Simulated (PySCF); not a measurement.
Spinor energies of Ra⁷⁶⁺ (radium, charge +76)

Start: [Ne] 3s2. Calculated with PySCF 2.14 in an even-tempered Gaussian basis (17 s from 30 bohr⁻², ratio 2.4; 14 p from 39 bohr⁻², ratio 2.4; 4 d from 120 bohr⁻², ratio 2.6; 4 f from 190 bohr⁻², ratio 2.6): generalised Hartree-Fock with the X2C-1e Hamiltonian and a Gaussian nucleus; one run each with spin-orbit coupling (SO) switched off, then screened by Boettger's factors.

```csv
spinor shell,electrons,"ε, spin-free (eV)","ε, screened SO (eV)",weight of nominal j (screened SO),"rms radius, screened SO (bohr)"
1s1/2,2,-111918.6,-111874.7,1.000,0.0163
2s1/2,2,-26341.9,-26331.0,1.000,0.0651
2p1/2,2,-23350.8,-25670.4,1.000,0.0547
2p3/2,4,-23350.8,-22506.2,1.000,0.0632
3s1/2,2,-10734.4,-10732.4,1.000,0.156
```

| quantity | spin-free | screened SO |
| --- | --- | --- |
| E (hartree) | -17118.95369 | -17166.98182 |
| M_J | 0 | 0 |
| ⟨J²⟩ | 0.000 | 0.000 |
| ⟨L²⟩ | 0.000 | 0.077 |
| ⟨S²⟩ | 0.000 | 0.077 |

Breit and QED terms are absent; they matter most for the inner s and p1/2 levels.

Densities and radii are taken from the X2C orbitals without a picture-change correction, which distorts them close to the nucleus.

Without spin-orbit coupling the j labels of p, d and f shells carry no meaning; the spin-free column gives the mean over the occupied spinors of each nl shell.
